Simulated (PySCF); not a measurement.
## Do core-level shifts follow atomic charges?

ZnMe2(tn), C5H16N2Zn (singlet state).
Structure used (PBE0-D3(BJ)/def2-SVP), in Å, numbered top down from 1:
```
atom  x, y, z in Å
Zn1    1.321    0.007    0.548
C2     0.720   -0.021    2.461
H3    -0.373    0.097    2.596
H4     1.188    0.780    3.060
H5     0.987   -0.966    2.969
C6     2.862    0.036   -0.738
H7     2.534   -0.013   -1.795
H8     3.565   -0.805   -0.597
H9     3.474    0.953   -0.652
N10   -0.046    1.526   -0.403
C11   -1.477    1.281   -0.281
C12   -1.913   -0.021   -0.938
C13   -1.452   -1.310   -0.273
N14   -0.018   -1.533   -0.408
H15    0.207    2.399    0.056
H16    0.232    1.624   -1.379
H17   -1.715    1.240    0.794
H18   -2.079    2.105   -0.710
H19   -3.015   -0.031   -0.955
H20   -1.605   -0.021   -2.001
H21   -2.045   -2.147   -0.689
H22   -1.680   -1.264    0.804
H23    0.253   -1.626   -1.386
H24    0.253   -2.402    0.050
```

Binding energies: delta-SCF UKS SCAN, pcX-2 on the ionised atom (unc-x2c-TZVPall on a metal), pcseg-1 elsewhere, spin-free X2C (PySCF). Charges: PBE0/pcSseg-1 (pcSseg-2 on Zn) ground-state density, for the ionised atom.

```tsv
atom	environment	C 1s (eV)	Mulliken (e)	IAO (e)	Hirshfeld (e)	ESP (e)
C2	carbon bonded to Zn and 3 H	288.06	-0.676	-1.008	-0.314	-0.718
C12	carbon bonded to 2 C and 2 H	291.21	-0.265	-0.257	-0.065	-0.118
C11	carbon bonded to C, N and 2 H	291.87	-0.041	-0.143	-0.015	+0.055
```

Problem. How well does each charge scheme correlate with the binding energies over these sites?

Solution. Hirshfeld: r = 1.00, slope 12.7 eV per e; IAO: r = 1.00, slope 4.3 eV per e; ESP: r = 1.00, slope 5.0 eV per e; Mulliken: r = 0.98, slope 6.2 eV per e. On 3 points no scheme stands out.

Problem. The point-charge model writes a binding energy as kq + V + constant, with V the potential of the other atoms' charges at the site. What does it give with the Hirshfeld charges?

Solution. V = Σ 14.40 eV Å × q/r over all other atoms: +1.92 eV at C2, +1.74 eV at C12, +0.95 eV at C11. Fitting binding energy − V to q gives k = 15.2 eV per e and leaves an rms residual of 0.29 eV, against 0.01 eV for the fit on q alone. The model has no term for differences in relaxation between sites.

Isolated species at its PBE0-D3(BJ)/def2-SVP geometry, gas phase. Metal 2p energies of this one-determinant scheme are less reliable than its 1s energies.

Timing: of two timed runs behind this (inputs of 24 atoms), the shorter needed 57 s of wall time and the longer 80 s, on 2 threads of Intel Xeon 6975P-C. Among them: PBE0/pcSseg-1 Zn:pcSseg-2 NMR shielding, 57 s. The hosts were shared with other jobs, which can slow a run.
